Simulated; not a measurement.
Reaction (formal exchange of groups at the Si–Si bond): `NC#C[SiH2][SiH3]` + `[CH2]1[S][GeH2]1` → `[SiH3][CH]1[S][GeH2]1` + `NC#C[SiH3]`

Gas-phase electronic energies from the program, PBE0-D4/def2-TZVP geometries. CCSD(T)/CBS adds triple-zeta CCSD(T) − MP2 to the extrapolated MP2 energy (def2 sets, frozen cores). Functionals use def2-TZVPP. B3LYP here is the variant with VWN-RPA as its local correlation; programs differ in this. For Ge outer-core shells are correlated without core-valence functions, which leaves a few kJ/mol of doubt a bond. Scalar relativity is left out up to krypton. One conformer a species, not always the lowest.

`NC#C[SiH2][SiH3]`:

Cartesian coordinates in Å:
```
N 0.905 3.076 0.345
C 0.618 1.859 -0.116
C 0.310 0.769 -0.552
Si -0.167 -0.877 -1.116
Si -0.879 -2.108 0.743
H 1.511 3.643 -0.228
H 1.096 3.150 1.332
H 0.981 -1.572 -1.763
H -1.267 -0.800 -2.117
H -2.044 -1.444 1.388
H 0.218 -2.214 1.743
H -1.282 -3.483 0.339
```

`[CH2]1[S][GeH2]1`:

Z-matrix (Å, degrees):
```
C
Ge 1 1.927
S 1 1.847 2 70.9
H 1 1.085 2 118.3 3 107.8
H 1 1.085 2 118.3 3 -107.8
H 2 1.526 1 119.4 3 102.9
H 2 1.526 1 119.4 3 -102.9
```

`[SiH3][CH]1[S][GeH2]1`:

```xyz
10

Si   -0.012   -1.516    0.346
C     0.631    0.082   -0.353
S     1.285    1.261    0.935
Ge   -0.469    1.672   -0.302
H    -0.605   -2.346   -0.740
H     1.079   -2.288    0.997
H    -1.059   -1.207    1.355
H     1.283    0.016   -1.221
H    -0.301    2.719   -1.400
H    -1.831    1.607    0.382
```

`NC#C[SiH3]`:

```xyz
9

N     1.628    1.500    1.021
C     0.736    0.677    0.466
C    -0.068   -0.103    0.002
Si   -1.265   -1.262   -0.693
H     2.520    1.570    0.556
H     1.274    2.386    1.346
H    -0.755   -1.792   -1.984
H    -2.557   -0.568   -0.934
H    -1.512   -2.408    0.221
```

```json
{"level": "PBE-D4", "ΔE (kJ/mol)": "5.6"}
{"level": "r2SCAN-D4", "ΔE (kJ/mol)": "-1.4"}
{"level": "B3LYP-D4", "ΔE (kJ/mol)": "-5.6"}
{"level": "PBE0", "ΔE (kJ/mol)": "4.6"}
{"level": "MP2/def2-TZVPP", "ΔE (kJ/mol)": "-18.2"}
{"level": "CCSD(T)/def2-TZVPP", "ΔE (kJ/mol)": "-9.6"}
{"level": "HF/def2-QZVPP", "ΔE (kJ/mol)": "-11.8"}
{"level": "SCS-MP2/def2-QZVPP", "ΔE (kJ/mol)": "-18.7"}
```

What does CCSD(T)/CBS give? (Estimate.)

Computed: -11.5 kJ/mol. The listed levels differ from it by 17.1, 10.1, 5.9, 16.1, -6.7, 1.9, -0.3, -7.2 kJ/mol.

Largest T1 diagnostic among the species: 0.013.

From PBE to PBE0 (25 % exact exchange), in def2-TZVPP and without D4, ΔE moves by −3.6 kJ/mol. The D4 term adds −4.5 kJ/mol with B3LYP and −2.2 kJ/mol with PBE0; it sums over pairs of atoms, weighted by their polarisabilities, and B3LYP, whose exchange is more repulsive, gets the larger term.

CCSD(T)/CBS has its own doubt, a few kJ/mol and more with outer-core shells, so smaller differences from it don't rank the levels.

Wall times of runs on species here (7 to 12 atoms): PBE-D4/def2-TZVPP single point (4 runs), 2.5 to 3.4 s each; PBE0-D4/def2-TZVPP single point (4 runs), 2.8 to 4.7 s each; B3LYP-D4/def2-TZVPP single point (4 runs), 3.7 to 7 s each; MP2/def2-QZVPP single point (4 runs), 15 to 31 s each; CCSD(T)/def2-TZVPP single point (4 runs), 38 s to 3 min each; PBE0-D4/def2-TZVP vibrational analysis (3 runs), 70 s to 2.7 min each. They ran on 2 to 4 threads of AMD EPYC 7B13 or Arm Neoverse V1. The hosts were shared, so the times are rough. The program was a development build.
